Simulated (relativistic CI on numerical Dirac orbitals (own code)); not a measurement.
## The 73-electron sequence from Ta to Ra15+

Calculated at this level of theory: Dirac-Coulomb-Breit CI, KLI orbitals optimised for each configuration, QED by a radiative potential, valence Slater integrals scaled by 0.9, P86 correlation energy added to each configuration (own radial code, finite nucleus).

Configuration list (outside the closed core [Kr] 4d10 4f14): 5s2 5p6 5d5, 5s2 5p6 5d4 6s, 5s2 5p6 5d4 5f, 5s 5p6 5d6, 5s2 5p6 5d3 6s2, 5s2 5p6 5d2 5f 6s2, 5s2 5p5 5d6. Double excitations out of closed p, d and f shells are left out; levels of such configurations are missing from the list, as are those of other unlisted configurations, and high levels can miss mixing partners.

Energies above each ion's lowest level, in eV. Levels are followed by their leading LS label, which can pass from one level to another where the coupling changes.

```csv
Ion,5s2 5p6 5d5 6S_5/2,5s2 5p6 5d5 4P_1/2,5s2 5p6 5d5 4G_7/2,5s2 5p6 5d5 4G_11/2,5s2 5p6 5d5 4G_9/2
Ta,,,,,
W+,0.63915,,,,
Re2+,0,2.1874,2.317,2.4275,2.4537
Os3+,0,2.9733,2.6695,2.7946,2.8623
Ir4+,0,3.3826,2.9389,3.0945,3.2054
Pt5+,0,3.7361,3.1769,3.3679,3.5272
Au6+,?,?,?,?,?
Hg7+,0,4.4294,3.6416,3.9051,4.1721
Tl8+,0,4.8046,3.8973,4.1951,4.5179
Pb9+,0,5.2146,4.1842,4.5143,4.8923
Bi10+,0,5.6679,4.5109,4.8713,5.3032
At12+,0,6.7237,5.3061,5.7215,6.2554
Rn13+,0,7.3303,5.7798,6.2202,6.8021
Fr14+,4.0381,7.9895,6.3051,6.7692,7.3971
Ra15+,4.5239,8.7009,6.882,7.3684,8.0407
```

Task: Fill in the row of Au6+.

Result: 5s2 5p6 5d5 6S_5/2 0, 5s2 5p6 5d5 4P_1/2 4.078, 5s2 5p6 5d5 4G_7/2 3.4058, 5s2 5p6 5d5 4G_11/2 3.6334, 5s2 5p6 5d5 4G_9/2 3.8454 (eV).

In the calculation the lowest level changes from 5s2 5p6 5d3 6s2 4F_3/2 to 5s2 5p6 5d4 6s 6D_1/2 at W+; from 5s2 5p6 5d4 6s 6D_1/2 to 5s2 5p6 5d5 6S_5/2 at Re2+.

Between Z = 85 and 88 the energy of 5s2 5p6 5d5 4P_1/2 follows a local power law Z^7.4. For orientation: electrostatic splittings inside a shell grow about linearly with the screened charge, excitations that change n as its square, and fine structure as its fourth power; written in Z itself the exponents are larger, since the screened charge grows faster in proportion.

The members near neutrality are the least accurate: they can be off by several eV, miss lower levels of configurations outside the list, or start from a wrong lowest level.

Timing: 15 timed runs behind this needed 1.1 to 1.9 s of wall time each (median 1.2 s), on one thread of AMD EPYC 7R43 (Zen 3). The hosts were shared with other jobs.
